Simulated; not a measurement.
Reaction (redistribution): `OB[NH][GaH2]` + `[SiH3]N1BC1` → `[GaH2][N]1BC1` + `OBN[SiH3]`

Gas-phase electronic energies from the program, PBE0-D4/def2-TZVP geometries. CCSD(T)/CBS is the MP2 limit (def2-TZVPP, def2-QZVPP) plus CCSD(T) − MP2 in def2-TZVPP, frozen cores. For Ga outer-core shells are correlated without core-valence functions, which leaves a few kJ/mol of doubt a bond. Scalar relativity is left out up to krypton. One conformer a species, not always the lowest. Close contacts that the SMILES don't draw, and that count in the energies: Ga···O 2.21 Å in `OB[NH][GaH2]`.

```tsv
species	MP2/def2-TZVPP energy (Eh)
`OB[NH][GaH2]`	-2081.10854
`[SiH3]N1BC1`	-410.07230
`[GaH2][N]1BC1`	-2043.88103
`OBN[SiH3]`	-447.30128
```

(1) Work out ΔE.

Largest T1 diagnostic among the species: 0.014.

Results:

(1) ΔE = (-2043.88103) + (-447.30128) − (-2081.10854) − (-410.07230) = -0.00147 Eh = -3.9 kJ/mol. CCSD(T)/CBS gives -4.4 kJ/mol.

Leaving LDA and LC-ωPBE aside and taking each functional with its dispersion term where it has one, the values, not all of them listed here, spread over 10.0 kJ/mol, from BLYP-D4 to r2SCAN0-D4. LDA lies +11.1 kJ/mol from PBE without D4. From BLYP to BHLYP (50 % exact exchange), in def2-TZVPP and without D4, ΔE moves by +6.7 kJ/mol.

Wall-clock times of runs on species here (9 to 10 atoms): BLYP-D4/def2-TZVPP single point (4 runs), 1.5 to 3.4 s each; PBE0-D4/def2-TZVP vibrational analysis (4 runs), 84 s to 3.1 min each. They ran on 2 threads of various Arm Neoverse and Intel Xeon processors. The hosts were shared, and the program was a development build.
